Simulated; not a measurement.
Reactions of `C[Si](N)(F)Cl`.

Computed with an electronic-structure code on PBE0-D4/def2-TZVP structures; ΔE is electronic, products minus reactants. CCSD(T)/CBS is the MP2 limit (def2-TZVPP, def2-QZVPP) plus CCSD(T) − MP2 in def2-TZVPP, frozen cores. This one scheme is used for every species. Functionals use def2-TZVPP. Elements past krypton have def2 core potentials. For Br, Mg, Se, Sn, Ti outer-core shells are correlated without core-valence functions, which leaves a few kJ/mol of doubt a bond. Scalar relativity is left out up to krypton. Each species was taken in one conformer, which may not be the lowest.

```
                                                                                     reaction  B2PLYP (eV)  ωB97M-V (eV)
`C[Si](N)(F)Cl` + `[NH2][Ti]([OH])([OH])[Cl]` → `C[Si](N)(Cl)Cl` + `[NH2][Ti]([OH])([OH])[F]`         0.46          0.37
     `C[Si](N)(F)Cl` + `[OH][Ti]([F])([F])[SeH]` → `C[Si](N)(O)F` + `[F][Ti]([F])([Cl])[SeH]`        -0.31         -0.20
                          `C[Si](N)(F)Cl` + `SC1=N[SiH2]1` → `C[Si](N)(S)Cl` + `FC1=N[SiH2]1`         1.41          1.29
              `C[Si](N)(F)Cl` + `CC[O][Al]([F])[F]` → `CCO[Si](C)(F)Cl` + `[NH2][Al]([F])[F]`        -0.16         -0.17
                    `C[Si](N)(F)Cl` + `C[CH2][Mg][Br]` → `C[Si](F)(Cl)Br` + `C[CH2][Mg][NH2]`         1.42          1.42
                                             `C[Si](N)(F)Cl` + `OBCl` → `C[Si](N)(F)BO` + Cl₂         4.32          4.33
                                      `C[Si](N)(F)Cl` + `N[Si]O` → `C[Si](O)(F)Cl` + `N[Si]N`        -0.14         -0.12
                  `C[Si](N)(F)Cl` + `C[O][SnH2][SeH]` → `CO[Si](N)(F)Cl` + `[CH3][SnH2][SeH]`        -0.73         -0.73
                                     `C[Si](N)(F)Cl` + `OC[SeH]` → `COC[SeH]` + `N[SiH](F)Cl`         0.91          0.97
```

(1) Give the CCSD(T)/CBS values in the same order. (Estimate.)

Largest T1 diagnostic: 0.024, for `[NH2][Ti]([OH])([OH])[Cl]`.

Results:

(1) The program gave: 0.46, -0.27, 1.39, -0.17, 1.37, 4.29, -0.14, -0.73, 0.96 eV.

Wall-clock times of runs on species here (2 to 15 atoms): PBE0-D4/def2-TZVPP single point (28 runs), 0.6 to 8 s each on 2 to 4 threads, plus one NVIDIA H100 GPU for 2 of the runs; PBE0-D4/def2-TZVP vibrational analysis (23 runs), 4.2 s to 7.6 min each on 2 to 4 threads, plus one NVIDIA H100 GPU for one of the runs. They ran on various AMD EPYC, Arm Neoverse and Intel Xeon processors (where recorded). Some hosts and some GPUs were shared with other jobs. The program was a development build.
